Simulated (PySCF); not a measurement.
Nuclear quadrupole coupling in `C[C@@]1(OC(F)F)CO1`

Compound: C4H6F2O2.
Z-matrix (Å and degrees, GFN2-xTB geometry), rows numbered from 1:
```
C 
C   1  1.5066
O   2  1.4104  1  114.09
C   3  1.3538  2  115.29  1   -88.30
F   4  1.3378  3  108.60  2  -156.88
F   4  1.3606  3  111.38  2    86.97
C   2  1.4659  1  123.10  3   148.73
O   2  1.3836  1  118.98  3  -140.97
H   1  1.0869  2  109.26  3   -60.96
H   1  1.0880  2  109.99  3    58.46
H   1  1.0859  2  109.69  3   178.54
H   4  1.1051  3  113.96  2   -34.89
H   7  1.0821  2  118.85  8   102.93
H   7  1.0826  2  119.58  8  -102.98
```

Field gradients from the PBE0/pcSseg-1 density (PySCF, non-relativistic), principal values in atomic units, ordered |Vxx| ≤ |Vyy| ≤ |Vzz|:

```json
{"atom": "O3", "Vxx": "-0.0971", "Vyy": "-1.7872", "Vzz": "1.8843"}
{"atom": "O8", "Vxx": "0.9623", "Vyy": "1.1432", "Vzz": "-2.1055"}
```

Q: Find the asymmetry η = (Vxx − Vyy)/Vzz and the couplings χ = eQV/h (234.96 MHz × Q in barn × V in au), with Q(17O) = −0.0256 b.

A: 
```csv
atom,environment,nucleus,η,χzz (MHz),χxx (MHz),χyy (MHz)
O3,ether oxygen,17O,0.90,-11.33,0.58,10.75
O8,epoxide oxygen,17O,0.09,12.66,-5.79,-6.88
```

Q: What is Vzz at O8 in SI units (1 au = 9.71736 × 10²¹ V/m²)?

A: -2.1055 au = -20.460 × 10²¹ V/m².

Q: And the gradient at the other heavy atoms, for which no coupling is worked out here?

A: 
| atom | environment | Vzz (au) | η |
| --- | --- | --- | --- |
| C1 | methyl carbon | 0.112 | 0.08 |
| C2 | sp3 carbon bearing two oxygens | 0.400 | 0.73 |
| C4 | CHF2 carbon | -0.437 | 0.44 |
| F5 | fluorine of a CF2 group | 2.947 | 0.04 |
| F6 | fluorine of a CF2 group | 2.823 | 0.08 |
| C7 | sp3 carbon bound to oxygen | 0.385 | 0.27 |

Q: What couplings would deuterons (Q(2H) = 0.00286 b) have in place of the hydrogens, at this geometry?

A: 
| atom | bonded to | bond length (Å) | Vzz (au) | η | χzz (kHz) |
| --- | --- | --- | --- | --- | --- |
| H9 | C1 | 1.087 | 0.3126 | 0.03 | 210 |
| H10 | C1 | 1.088 | 0.3078 | 0.04 | 207 |
| H11 | C1 | 1.086 | 0.3140 | 0.04 | 211 |
| H12 | C4 | 1.105 | 0.2523 | 0.03 | 170 |
| H13 | C7 | 1.082 | 0.3151 | 0.07 | 212 |
| H14 | C7 | 1.083 | 0.3152 | 0.06 | 212 |

One conformer (not necessarily the lowest) at the GFN2-xTB geometry, without solvent, vibrations or thermal averaging. GFN2-xTB bond lengths can be off by several hundredths of an ångström, more for odd bonds, and the gradients follow them. The basis is small and wasn't made for field gradients, so the couplings can be 20 % off.

The PBE0/pcSseg-1 NMR shielding run behind this (14 atoms in its input) took 33 s (wall time) on one thread (processor not recorded).
